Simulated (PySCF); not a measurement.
## Worked example: entropy of an ideal gas

BH₂Cl, SMILES BCl.

Coordinates come from a B3LYP-D3(BJ)/def2-TZVP optimisation.

PySCF with B3LYP-D3(BJ)/def2-TZVP gives the harmonic wavenumbers 820, 871, 1004, 1227, 2619, 2731 cm⁻¹ and the rotational temperatures 11.0044, 0.7563, 0.7077 K. The molar mass is 48.28 g/mol, the symmetry number 2, the spin multiplicity 1.

Task: Work out the entropy at 298.15 K and 1 atm in the rigid-rotor, harmonic-oscillator model.

Result: 
Translation (Sackur–Tetrode at 1 atm): S = R[1.5 ln M + 2.5 ln T − 1.16487] = 157.1 J/(mol K).
Rotation: q = (√π/σ) T^1.5/√(θA θB θC) = 1880, S = R[ln q + 3/2] = 75.2 J/(mol K).
Vibration: with u = 1.4388 ν/T, each mode gives R[u/(e^u − 1) − ln(1 − e^−u)]:
```tsv
ν (cm⁻¹)	modes	u	S (J/(mol K))
820	1	3.96	0.80
871	1	4.20	0.66
1004	1	4.84	0.39
1227	1	5.92	0.15
```
The stiffer modes add less than 0.005 each. Sum 2.0 J/(mol K).
Spin: R ln 1 = 0.0 J/(mol K).
Total 234.3 J/(mol K); the program's own thermochemistry gives 234.2. Translation makes up 67 % and vibration 1 %. Anharmonicity, hindered rotation and orbital degeneracy are left out.
